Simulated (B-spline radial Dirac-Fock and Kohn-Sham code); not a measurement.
Cross section and asymmetry of the 6s subshell of Rn⁴⁺

System: Rn⁴⁺, configuration 1s2 2s2 2p6 3s2 3p6 3d10 4s2 4p6 4d10 4f14 5s2 5p6 5d10 6s2 6p2. The computed 6s threshold is 66.24 eV; without correlation, outer thresholds are uncertain by 1 to 2 eV. With an open shell the threshold is an average over the terms of the final ion.

Calculated with a B-spline atomic structure program, using the independent-particle Dirac-Slater model, thresholds from Dirac-Fock. Interchannel coupling and autoionising resonances are not included, so magnitudes near threshold are approximate.

```
kinetic energy (eV)   σ (Mb)      β
                1.5   0.0692  -0.43
                1.9   0.0689  -0.41
                2.3   0.0685  -0.40
                2.9   0.0680  -0.37
                3.7   0.0675  -0.34
                4.6   0.0668  -0.31
                5.7   0.0660  -0.27
                7.2   0.0650  -0.21
                9.0   0.0639  -0.15
               11.2   0.0629  -0.07
               14.0   0.0620   0.04
               17.5   0.0602   0.16
               21.9   0.0573   0.24
               27.4   0.0553   0.38
               34.2   0.0528   0.52
               42.8   0.0500   0.67
               53.5   0.0465   0.81
               66.9   0.0424   0.94
               83.7   0.0378   1.07
              104.7   0.0330   1.18
              130.9   0.0284   1.28
              163.6   0.0238   1.37
              204.6   0.0194   1.44
              255.8   0.0155   1.50
              319.9   0.0123   1.55
              400.0  0.00968   1.61
```

The cross section shows no minimum in this range. It is largest at the lowest energy, 0.0692 Mb. β ranges from -0.43 (at 1.5 eV) to 1.61.

Run: 5.2 s of CPU time on 1 thread of Intel(R) Xeon(R) 6975P-C (shared host), peak memory 0.46 GiB.
